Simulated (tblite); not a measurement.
Parent: `[CH3:1]/[CH:2]=[C:3]1\[SiH2:4][CH2:5][C@H:6]1[F:7]` with C2–C3–Si4–C5 165°, C3–Si4–C5–C6 7°, Si4–C5–C6–F7 -130°, C2–C3–C6–C5 -165°, C5H9FSi.

The geometries are computed with GFN2-xTB (gas phase). One conformer each, not checked by frequencies here.

| coordinate of the parent | value |
| --- | --- |
| C1–C2 | 1.489 Å |
| C2=C3 | 1.324 Å |
| C3–Si4 | 1.889 Å |
| Si4–C5 | 1.917 Å |
| C5–C6 | 1.536 Å |
| C6–F7 | 1.382 Å |
| C3–C6 | 1.513 Å |
| C1–C2–C3 | 124.2° |
| C2–C3–Si4 | 138.8° |
| C2–C3–C6 | 127.6° |
| Si4–C3–C6 | 93.2° |
| C3–Si4–C5 | 75.1° |
| Si4–C5–C6 | 91.4° |
| C5–C6–F7 | 113.2° |
| C3–C6–C5 | 99.1° |
| C3–C6–F7 | 113.6° |

How does the shared frame change in `[H]/[N:7]=[CH:6]\[C@@H:5]1[SiH2:4]/[C:3](=[CH:2]\[CH3:1])[C@H:8]1[F:9]` with Si4–C5–C6–N7 -97°, C2–C3–Si4–C5 -164°, C3–Si4–C5–C6 -129°, Si4–C5–C8–F9 131°, C2–C3–C8–C5 163°, C6H10FNSi? Atoms pair as C1 = C1, C2 = C2, C3 = C3, Si4 = Si4, C5 = C5, C6 = C8, F7 = F9 (parent first).

```json
{"parent": "C1–C2", "relative": "C1–C2", "value in the relative": "1.488 Å", "change": "-0.001"}
{"parent": "C2=C3", "relative": "C2=C3", "value in the relative": "1.325 Å", "change": "+0.001"}
{"parent": "C3–Si4", "relative": "C3–Si4", "value in the relative": "1.885 Å", "change": "-0.004"}
{"parent": "Si4–C5", "relative": "Si4–C5", "value in the relative": "1.945 Å", "change": "+0.028"}
{"parent": "C5–C6", "relative": "C5–C8", "value in the relative": "1.537 Å", "change": "+0.001"}
{"parent": "C6–F7", "relative": "C8–F9", "value in the relative": "1.380 Å", "change": "-0.002"}
{"parent": "C3–C6", "relative": "C3–C8", "value in the relative": "1.513 Å", "change": "0.000"}
{"parent": "C1–C2–C3", "relative": "C1–C2–C3", "value in the relative": "124.2°", "change": "0.0"}
{"parent": "C2–C3–Si4", "relative": "C2–C3–Si4", "value in the relative": "138.2°", "change": "-0.6"}
{"parent": "C2–C3–C6", "relative": "C2–C3–C8", "value in the relative": "127.6°", "change": "0.0"}
{"parent": "Si4–C3–C6", "relative": "Si4–C3–C8", "value in the relative": "93.7°", "change": "+0.5"}
{"parent": "C3–Si4–C5", "relative": "C3–Si4–C5", "value in the relative": "74.7°", "change": "-0.4"}
{"parent": "Si4–C5–C6", "relative": "Si4–C5–C8", "value in the relative": "90.6°", "change": "-0.8"}
{"parent": "C5–C6–F7", "relative": "C5–C8–F9", "value in the relative": "113.0°", "change": "-0.2"}
{"parent": "C3–C6–C5", "relative": "C3–C8–C5", "value in the relative": "99.4°", "change": "+0.3"}
{"parent": "C3–C6–F7", "relative": "C3–C8–F9", "value in the relative": "113.6°", "change": "0.0"}
```

Of the parent's bonds, Si4–C5 changes most (+0.028 Å). Bonds of the relative outside the shared frame: C5–C6 1.476, C6=N7 1.258 Å. Point group C1 → C1.

How does the shared frame change in `[CH3:1]/[CH:2]=[C:3]1/[SiH2:4][C@@H:5]([C:6](=[O:7])[OH:8])[C@@H:9]1[F:10]` with Si4–C5–C6–O7 81°, C5–C6–O8–H 178°, C6H9FO2Si? Atoms pair as C1 = C1, C2 = C2, C3 = C3, Si4 = Si4, C5 = C5, C6 = C9, F7 = F10 (parent first).

```csv
parent,relative,value in the relative,change
C1–C2,C1–C2,1.489 Å,0.000
C2=C3,C2=C3,1.328 Å,+0.004
C3–Si4,C3–Si4,1.884 Å,-0.005
Si4–C5,Si4–C5,1.943 Å,+0.026
C5–C6,C5–C9,1.534 Å,-0.002
C6–F7,C9–F10,1.379 Å,-0.003
C3–C6,C3–C9,1.516 Å,+0.003
C1–C2–C3,C1–C2–C3,125.4°,+1.2
C2–C3–Si4,C2–C3–Si4,138.0°,-0.8
C2–C3–C6,C2–C3–C9,128.2°,+0.6
Si4–C3–C6,Si4–C3–C9,93.8°,+0.6
C3–Si4–C5,C3–Si4–C5,75.0°,-0.1
Si4–C5–C6,Si4–C5–C9,90.9°,-0.5
C5–C6–F7,C5–C9–F10,112.1°,-1.1
C3–C6–C5,C3–C9–C5,99.6°,+0.5
C3–C6–F7,C3–C9–F10,113.8°,+0.2
```

Of the parent's bonds, Si4–C5 changes most (+0.026 Å). Bonds of the relative outside the shared frame: C5–C6 1.473, C6=O7 1.207, C6–O8 1.347 Å. Point group C1 → C1.

How does the shared frame change in `[CH3:1]/[CH:2]=[C:3]1\[SiH2:4][C@@H:5]([CH2:6][C:7]#[N:8])[C@@H:9]1[F:10]` with Si4–C5–C6–C7 -67°, C2–C3–Si4–C5 -163°, C3–Si4–C5–C6 -129°, Si4–C5–C9–F10 132°, C2–C3–C9–C5 162°, C7H10FNSi? Atoms pair as C1 = C1, C2 = C2, C3 = C3, Si4 = Si4, C5 = C5, C6 = C9, F7 = F10 (parent first).

```tsv
parent	relative	value in the relative	change
C1–C2	C1–C2	1.488 Å	-0.001
C2=C3	C2=C3	1.325 Å	+0.001
C3–Si4	C3–Si4	1.889 Å	0.000
Si4–C5	Si4–C5	1.929 Å	+0.012
C5–C6	C5–C9	1.538 Å	+0.002
C6–F7	C9–F10	1.380 Å	-0.002
C3–C6	C3–C9	1.513 Å	0.000
C1–C2–C3	C1–C2–C3	124.2°	0.0
C2–C3–Si4	C2–C3–Si4	138.5°	-0.3
C2–C3–C6	C2–C3–C9	127.4°	-0.2
Si4–C3–C6	Si4–C3–C9	93.6°	+0.4
C3–Si4–C5	C3–Si4–C5	74.6°	-0.5
Si4–C5–C6	Si4–C5–C9	91.2°	-0.2
C5–C6–F7	C5–C9–F10	113.4°	+0.2
C3–C6–C5	C3–C9–C5	98.7°	-0.4
C3–C6–F7	C3–C9–F10	114.1°	+0.5
```

Of the parent's bonds, Si4–C5 changes most (+0.012 Å). Bonds of the relative outside the shared frame: C5–C6 1.529, C6–C7 1.439, C7≡N8 1.143 Å. Point group C1 → C1.

How does the shared frame change in `[CH3:1]/[CH:2]=[C:3]1\[SiH2:4][C@@H:5]([CH:6]2[CH2:7][CH2:8]2)[C@@H:9]1[F:10]` with Si4–C5–C6–C7 -34°, C2–C3–Si4–C5 -162°, C3–Si4–C5–C6 -131°, C5–C6–C7–C8 110°, Si4–C5–C9–F10 133°, C8H13FSi? Atoms pair as C1 = C1, C2 = C2, C3 = C3, Si4 = Si4, C5 = C5, C6 = C9, F7 = F10 (parent first).

```csv
parent,relative,value in the relative,change
C1–C2,C1–C2,1.489 Å,0.000
C2=C3,C2=C3,1.324 Å,0.000
C3–Si4,C3–Si4,1.886 Å,-0.003
Si4–C5,Si4–C5,1.926 Å,+0.009
C5–C6,C5–C9,1.541 Å,+0.005
C6–F7,C9–F10,1.382 Å,0.000
C3–C6,C3–C9,1.510 Å,-0.003
C1–C2–C3,C1–C2–C3,124.1°,-0.1
C2–C3–Si4,C2–C3–Si4,138.5°,-0.3
C2–C3–C6,C2–C3–C9,127.8°,+0.2
Si4–C3–C6,Si4–C3–C9,93.3°,+0.1
C3–Si4–C5,C3–Si4–C5,74.9°,-0.2
Si4–C5–C6,Si4–C5–C9,90.8°,-0.6
C5–C6–F7,C5–C9–F10,113.7°,+0.5
C3–C6–C5,C3–C9–C5,98.9°,-0.2
C3–C6–F7,C3–C9–F10,114.1°,+0.5
```

Of the parent's bonds, Si4–C5 changes most (+0.009 Å). Bonds of the relative outside the shared frame: C5–C6 1.503, C6–C7 1.498, C7–C8 1.498, C6–C8 1.498 Å. Point group C1 → C1.

How does the shared frame change in `[CH3:1]/[CH:2]=[C:3]1\[SiH2:4][C@@H:5]([CH2:6][Cl:7])[C@H:8]1[F:9]` with Si4–C5–C6–Cl7 -67°, C2–C3–Si4–C5 164°, C3–Si4–C5–C6 -106°, Si4–C5–C8–F9 -131°, C2–C3–C8–C5 -164°, C6H10ClFSi? Atoms pair as C1 = C1, C2 = C2, C3 = C3, Si4 = Si4, C5 = C5, C6 = C8, F7 = F9 (parent first).

| parent | relative | value in the relative | change |
| --- | --- | --- | --- |
| C1–C2 | C1–C2 | 1.488 Å | -0.001 |
| C2=C3 | C2=C3 | 1.325 Å | +0.001 |
| C3–Si4 | C3–Si4 | 1.890 Å | +0.001 |
| Si4–C5 | Si4–C5 | 1.930 Å | +0.013 |
| C5–C6 | C5–C8 | 1.545 Å | +0.009 |
| C6–F7 | C8–F9 | 1.382 Å | 0.000 |
| C3–C6 | C3–C8 | 1.511 Å | -0.002 |
| C1–C2–C3 | C1–C2–C3 | 124.2° | 0.0 |
| C2–C3–Si4 | C2–C3–Si4 | 138.7° | -0.1 |
| C2–C3–C6 | C2–C3–C8 | 127.3° | -0.3 |
| Si4–C3–C6 | Si4–C3–C8 | 93.6° | +0.4 |
| C3–Si4–C5 | C3–Si4–C5 | 74.9° | -0.2 |
| Si4–C5–C6 | Si4–C5–C8 | 91.0° | -0.4 |
| C5–C6–F7 | C5–C8–F9 | 114.0° | +0.8 |
| C3–C6–C5 | C3–C8–C5 | 99.0° | -0.1 |
| C3–C6–F7 | C3–C8–F9 | 113.9° | +0.3 |

Of the parent's bonds, Si4–C5 changes most (+0.013 Å). Bonds of the relative outside the shared frame: C5–C6 1.513, C6–Cl7 1.780 Å. Point group C1 → C1.

Run times: 6 timed runs behind this (GFN2-xTB geometry optimisation; inputs of 16 to 23 atoms) took 1.1 to 1.5 s of wall time each (median 1.3 s), on one thread of Arm Neoverse N1 or Arm Neoverse V1. The hosts were shared with other jobs.
